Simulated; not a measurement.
Total energies of Ga(AsMe3)H3 (C₃H₁₂AsGa) from the program at PBE0-D4/def2-TZVP, gas phase (1 Eh = 27.2114 eV = 2625.5 kJ/mol). The reference geometry is relaxed at r2SCAN-D4/def2-SVP.

```
                 state                       geometry  energy (Eh)
      charge 0 singlet                      reference  -4281.64207
      charge 1 doublet                      reference  -4281.29846
      charge 1 doublet  relaxed at r2SCAN-D4/def2-SVP  -4281.33716
free Ga atom (doublet)                              –  -1924.55212
free As atom (quartet)                              –  -2235.53903
 free C atom (triplet)                              –    -37.80537
 free H atom (doublet)                              –     -0.50104
```

**Question.** Work out the vertical ionisation energy to the doublet.

**Answer.** E(charge 1 doublet) − E(charge 0 singlet) = -4281.29846 − (-4281.64207) = 0.34361 Eh = 9.35 eV. For comparison, −ε of the highest occupied level is 7.48 eV at this level, 1.87 eV less.

**Question.** How much does the charge 1 doublet relax, and what is the adiabatic ionisation energy?

**Answer.** Relaxation: -4281.29846 − (-4281.33716) = 0.03870 Eh = 1.05 eV. Adiabatic ionisation energy: 0.30491 Eh = 8.30 eV, without zero-point energy. 

**Question.** What is the binding energy per atom against free atoms?

**Answer.** Atoms: 1 × (-1924.55212) + 1 × (-2235.53903) + 3 × (-37.80537) + 12 × (-0.50104) = -4279.51974 Eh. Binding: -4279.51974 − (-4281.64207) = 2.12233 Eh = 57.75 eV, or 3.40 eV for each of 17 atoms (no zero-point energy, no counterpoise term).

Time and hardware: 3 timed runs behind this (PBE0-D4/def2-TZVP single point; inputs of 17 atoms) took 9 to 37 s of wall time each, on 2 threads of AMD EPYC 7R13. Launch command: `dft run in.yaml --threads 2 --pin off --events-out ev --progress --plain --max-ram 32768MiB --backend cpu`. The hosts were shared with other jobs. The program was a development build.
